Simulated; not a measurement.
Reactions of C₃H₆F₃N, SMILES `CNCC(F)(F)F`.

Gas-phase electronic energies from the program, PBE0-D4/def2-TZVP geometries. CCSD(T)/CBS is the MP2 limit (def2-TZVPP, def2-QZVPP) plus CCSD(T) − MP2 in def2-TZVPP, frozen cores. This one scheme is used for every species. Functionals use def2-TZVPP. Elements past krypton have def2 core potentials. For As, In outer-core shells are correlated without core-valence functions, which leaves a few kJ/mol of doubt a bond. Scalar relativity is left out up to krypton. Each species was taken in one conformer, which may not be the lowest. Close contacts that the SMILES don't draw, and that count in the energies: F···In 2.52 Å in `[F][In]([F])[O]CC(F)(F)F`.

```
                                                                reaction  CCSD(T)/CBS(def2) (kcal/mol)
                 `CNCC(F)(F)F` + `OBCl` → `FC(F)(F)OBCl` + dimethylamine                          10.1
                 `CNCC(F)(F)F` + arsine → `CNC[AsH2]` + trifluoromethane                           4.4
`CNCC(F)(F)F` + `[OH][In]([F])[F]` → `[F][In]([F])[O]CC(F)(F)F` + CH₃NH₂                             ?
               `CNCC(F)(F)F` + `C=CF` → `C=C(F)C(F)(F)F` + dimethylamine                           5.5
```

**Question.** Fill in the missing values. (Best estimate.)

**Answer.** The calculation gave: `CNCC(F)(F)F` + `[OH][In]([F])[F]` → `[F][In]([F])[O]CC(F)(F)F` + CH₃NH₂: +4.4 kcal/mol.

Largest T1 diagnostic: 0.018, for `[OH][In]([F])[F]`.

Wall-clock times of runs on species here (4 to 13 atoms): PBE0-D4/def2-TZVPP single point (12 runs), 0.35 to 3.9 s each on 2 to 4 threads, plus one NVIDIA H100 GPU for 2 of the runs; CCSD(T)/def2-QZVPP single point (3 runs), 44 s to 4.8 min each on 2 to 4 threads. They ran on various AMD EPYC, Arm Neoverse and Intel Xeon processors (where recorded). Some hosts and some GPUs were shared, so the times are rough. The program was a development build.
